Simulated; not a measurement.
**Relaxing a trial structure of CH3Cl3Zr**

The starting geometry of this gas-phase singlet was optimised with GFN2-xTB.

```
atom    x (Å)    y (Å)    z (Å)
   C  -1.0110  -0.0396   0.5599
  Cl   2.4343  -1.1063  -0.2574
  Cl   0.0991  -0.2677  -2.9616
  Cl   1.4304   2.3811  -0.7993
  Zr   0.6878   0.2332  -0.8242
   H  -0.7339   0.2136   1.5991
   H  -1.3717  -1.0839   0.5631
   H  -1.8679   0.6013   0.2847
```

Question: Where would you expect an optimisation with PBE0-D4/def2-SVP to take it?

Answer: It keeps its bonds.

The energy falls by 0.17 eV over 6 steps:

```csv
step,E − E(last) (eV)
1,0.168
2,0.027
3,0.001
4,0.000
5,0.000
6,0.000
```

Final geometry (Å):

```xyz
8

C    -0.9397   -0.0280    0.5019
Cl    2.3819   -1.2172   -0.0837
Cl   -0.1051   -0.3302   -2.9625
Cl    1.3110    2.4942   -0.6656
Zr    0.7313    0.2408   -0.8588
H    -0.6413    0.2227    1.5355
H    -1.2887   -1.0759    0.4839
H    -1.7824    0.6254    0.2138
```

No frequencies were run, so the end isn't proven a minimum. Atoms past krypton carry core potentials, without spin–orbit terms. Run with an electronic-structure code, 14 s on 2 threads of Arm Neoverse V2, on a shared host.
